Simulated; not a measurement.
Reaction (isomerisation): `CN[SiH2][GaH2]` → `C[SiH](N)[GaH2]`

Isolated molecules relaxed with PBE0-D4/def2-TZVP; ΔE leaves out vibrations. CCSD(T)/CBS is the MP2 limit (def2-TZVPP, def2-QZVPP) plus CCSD(T) − MP2 in def2-TZVPP, frozen cores. For Ga outer-core shells are correlated without core-valence functions, which leaves a few kJ/mol of doubt a bond. Scalar relativity is left out up to krypton. One conformer a species, not always the lowest.

`CN[SiH2][GaH2]`:

Cartesian coordinates in Å:
```
C 0.002 -1.141 -1.790
N 0.298 -0.146 -0.781
Si -0.480 -0.102 0.756
Ga 0.460 1.691 2.061
H 0.841 -1.255 -2.482
H -0.898 -0.917 -2.379
H -0.154 -2.111 -1.310
H 0.626 0.728 -1.161
H -1.973 0.066 0.690
H -0.282 -1.432 1.405
H 0.238 1.801 3.615
H 1.322 2.820 1.374
```

`C[SiH](N)[GaH2]`:

Z-matrix (Å, degrees):
```
C
Si 1 1.874
H 1 1.093 2 110.6
H 1 1.094 2 110.6 3 119.2
H 1 1.092 2 111.4 3 -120.7
N 2 1.731 1 108.5 3 -178.8
Ga 2 2.414 1 114.1 3 61.2
H 2 1.505 1 105.9 3 -56.1
H 6 1.009 2 119.8 1 57.2
H 6 1.007 2 119.2 1 -161.6
H 7 1.580 2 121.4 1 143.9
H 7 1.577 2 122.4 1 -37.3
```

```json
{"species": "`CN[SiH2][GaH2]`", "CCSD(T)/CBS(def2) energy (Eh)": "-2310.57822"}
{"species": "`C[SiH](N)[GaH2]`", "CCSD(T)/CBS(def2) energy (Eh)": "-2310.60928"}
```

(1) Work out ΔE.

Largest T1 diagnostic among the species: 0.012.

## Answers

(1) ΔE = (-2310.60928) − (-2310.57822) = -0.03106 Eh = -19.5 kcal/mol.

At CCSD(T), def2-SVP lies +5.3 kcal/mol from the extrapolated value and def2-TZVPP +0.6 kcal/mol. Leaving LDA and LC-ωPBE aside and taking each functional with its dispersion term where it has one, the values, not all of them listed here, spread over 1.6 kcal/mol, from r2SCAN-D4 to BLYP-D4. In def2-TZVPP, CCSD(T) changes the Hartree–Fock value by −1.9 kcal/mol (the triples alone add −0.2 kcal/mol) and MP2 changes it by −3.0 kcal/mol.

Wall-clock times of runs on species here (12 atoms): BLYP-D4/def2-TZVPP single point (2 runs), 2.6 to 3 s each on 2 to 4 threads; r2SCAN-D4/def2-TZVPP single point (2 runs), 6.5 to 7 s each on 2 to 4 threads; MP2/def2-QZVPP single point (2 runs), 6.5 to 30 s each on 2 to 4 threads, plus one NVIDIA H100 GPU for one of the runs; PBE0-D4/def2-TZVP vibrational analysis (2 runs), 1.7 to 2.8 min each on 2 to 4 threads, plus one NVIDIA H100 GPU for one of the runs. They ran on AMD EPYC 7R13 or Arm Neoverse V1. The hosts and some GPUs were shared, so the times are rough. The program was a development build.
